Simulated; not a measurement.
A set of 12 reactions (ligand exchange), with CCSD(T)/CBS values in kJ/mol:

```json
{"reaction": "`OC(=[Se])O[SiH3]` + `[OH][Mg][OH]` → `[OH][Mg][O][SiH3]` + `OC(O)=[Se]`", "ΔE": "-38.9"}
{"reaction": "`[SiH3][SiH]1CS1` + `O[SiH]` → `[SiH]O[SiH3]` + `C1[SiH2]S1`", "ΔE": "-84.5"}
{"reaction": "`F[SiH2][O][ZnH]` + `[SH][GaH2]` → `[ZnH][S][GaH2]` + `O[SiH2]F`", "ΔE": "-26.4"}
{"reaction": "`[F][AlH][SbH2]` + HCl → `[Cl][SbH2]` + `[F][AlH2]`", "ΔE": "6.9"}
{"reaction": "`S[PH][GaH2]` + `[CH3][Al]([OH])[SeH]` → `[CH3][Al]([OH])[Se][GaH2]` + `PS`", "ΔE": "-89.8"}
{"reaction": "`C=NBC[SiH3]` + CH₃NH₂ → `CN[SiH3]` + `C=NBC`", "ΔE": "-37.8"}
{"reaction": "`CS[SiH2][GeH3]` + H–F → `F[SiH2][GeH3]` + CH₃SH", "ΔE": "-59.0"}
{"reaction": "`[OH][AlH][S]BF` + `N=C=O` → `O=C=NBF` + `[OH][AlH][SH]`", "ΔE": "-21.4"}
{"reaction": "`CC#C[SiH2]C` + `OCO` → `C[SiH2]OCO` + `C#CC`", "ΔE": "-47.4"}
{"reaction": "`O=C(O)[TeH]` + PH₃ → `P[TeH]` + `O=CO`", "ΔE": "-54.3"}
{"reaction": "`OCOB[SiH3]` + `CN[SiH3]` → `CN([SiH3])B[SiH3]` + `OCO`", "ΔE": "-13.3"}
{"reaction": "`C=C[SiH]([SiH3])[SiH3]` + NH₃ → `N[SiH]([SiH3])[SiH3]` + `C=C`", "ΔE": "-31.7"}
```

Calculated with an electronic-structure code (gas phase, PBE0-D4/def2-TZVP geometries, no zero-point term in ΔE). CCSD(T)/CBS is the MP2 limit (def2-TZVPP, def2-QZVPP) plus CCSD(T) − MP2 in def2-TZVPP, frozen cores. This one scheme is used for every species. DFT in def2-TZVPP. B3LYP here is the variant with VWN-RPA as its local correlation; programs differ in this. Elements past krypton have def2 core potentials. For Ga, Ge, Mg, Sb, Se, Te outer-core shells are correlated without core-valence functions, which leaves a few kJ/mol of doubt a bond. Scalar relativity is left out up to krypton. Each species was taken in one conformer, which may not be the lowest. Close contacts that the SMILES don't draw, and that count in the energies: Ga···S 2.53 Å in `S[PH][GaH2]`; Ga···O 2.10 Å in `[CH3][Al]([OH])[Se][GaH2]`; F···Al 2.04 Å in `[OH][AlH][S]BF`.

(1) Give the mean, mean absolute and largest difference (level minus CCSD(T)/CBS, kJ/mol) for: PBE-D4, r2SCAN-D4, PBE0-D4, B3LYP-D4, ωB97M-V, B2PLYP, r2SCAN, PBE0, B3LYP, MP2/def2-TZVPP, SCS-MP2/def2-TZVPP, CCSD/def2-TZVPP, HF/def2-QZVPP, HF/CBS(def2). (An estimate is asked.)

The largest T1 diagnostic in the set is 0.018, for `N=C=O` (customary mark 0.02).

CCSD(T)/CBS is a level of theory with its own doubt, and the functionals carry their triple-zeta basis error, so these figures describe this set and don't rank the functionals.

## Answers

(1) Computed: 
```json
{"level": "PBE-D4", "mean": "6.5", "mean absolute": "7.6", "largest": "25.9"}
{"level": "r2SCAN-D4", "mean": "1.3", "mean absolute": "3.0", "largest": "8.0"}
{"level": "PBE0-D4", "mean": "2.8", "mean absolute": "4.8", "largest": "17.1"}
{"level": "B3LYP-D4", "mean": "-1.8", "mean absolute": "4.6", "largest": "-13.9"}
{"level": "ωB97M-V", "mean": "-1.9", "mean absolute": "3.1", "largest": "-7.2"}
{"level": "B2PLYP", "mean": "-2.9", "mean absolute": "5.7", "largest": "-14.1"}
{"level": "r2SCAN", "mean": "0.9", "mean absolute": "3.4", "largest": "7.7"}
{"level": "PBE0", "mean": "1.5", "mean absolute": "4.5", "largest": "15.7"}
{"level": "B3LYP", "mean": "-4.1", "mean absolute": "8.2", "largest": "-21.3"}
{"level": "MP2/def2-TZVPP", "mean": "0.4", "mean absolute": "2.9", "largest": "5.8"}
{"level": "SCS-MP2/def2-TZVPP", "mean": "-2.6", "mean absolute": "4.9", "largest": "-11.6"}
{"level": "CCSD/def2-TZVPP", "mean": "-2.1", "mean absolute": "4.8", "largest": "-9.3"}
{"level": "HF/def2-QZVPP", "mean": "-16.3", "mean absolute": "21.3", "largest": "-37.6"}
{"level": "HF/CBS(def2)", "mean": "-16.4", "mean absolute": "21.5", "largest": "-38.0"}
```

Wall times of runs on species here (2 to 15 atoms): PBE-D4/def2-TZVPP single point (46 runs), 0.2 to 9 s each on 2 to 4 threads, plus one NVIDIA H100 GPU for 2 of the runs; B3LYP-D4/def2-TZVPP single point (46 runs), 0.25 to 8 s each on 2 to 4 threads, plus one NVIDIA H100 GPU for 2 of the runs; B97M-V/def2-TZVPP single point (40 runs), 0.45 to 16 s each on 2 to 4 threads, plus one NVIDIA H100 GPU for one of the runs; CCSD(T)/def2-QZVPP single point (15 runs), 0.75 s to 8 min each on 2 to 4 threads, plus one NVIDIA H100 GPU for 3 of the runs; MP2/def2-QZVPP single point (28 runs), 3.2 to 35 s each on 2 to 4 threads, plus one NVIDIA H100 GPU for 2 of the runs; PBE0-D4/def2-TZVP vibrational analysis (40 runs), 1.2 s to 3.2 min each on 2 to 4 threads, plus one NVIDIA H100 GPU for one of the runs. They ran on various AMD EPYC, Arm Neoverse and Intel Xeon processors (where recorded). Some hosts and some GPUs were shared, so the times are rough. The program was a development build.
